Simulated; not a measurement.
F2+, 7 electrons, occupied as [He] 2s2 2p3 (the NIST ground configuration).

All-electron calculation, Dirac Kohn-Sham, RPBE, spin-unpolarised, spherical densities, point nucleus; open shells fill j = l - 1/2 first. Program: a radial shooting solver on a logarithmic mesh with Libxc functionals.

Energy parts (hartree):
total: -97.71358
kinetic: 97.71599
electron-nucleus: -223.84891
Hartree: 37.59904
exchange-correlation: -9.17970

Orbitals (lengths in bohr, moments of r in powers of bohr):
| orbital | occ. | eigenvalue (hartree) | <r> | <1/r> |
|---|---|---|---|---|
| 1s1/2 | 2 | -26.11622 | 0.1760 | 8.642 |
| 2s1/2 | 2 | -2.50194 | 0.9170 | 1.586 |
| 2p1/2 | 2 | -1.80002 | 0.8967 | 1.473 |
| 2p3/2 | 1 | -1.79685 | 0.8980 | 1.470 |

The highest occupied level is 2p3/2 at -48.895 eV. For comparison, the ionisation energy in NIST's Atomic Spectra Database is 62.708 eV (semi-empirical). In exact Kohn-Sham theory the highest level is minus the ionisation energy, but local and semilocal functionals leave it too shallow, through self-interaction and a potential that decays too fast; potentials with the right tail come closer. The density falls to 0.001 e/bohr^3 at r = 2.48 bohr.

Beside tabulated values, note that spin-unpolarised runs miss the spin-polarisation part of the exchange energy of open shells.

Timing: the run behind this needed 0.05 s on one thread (processor not recorded).
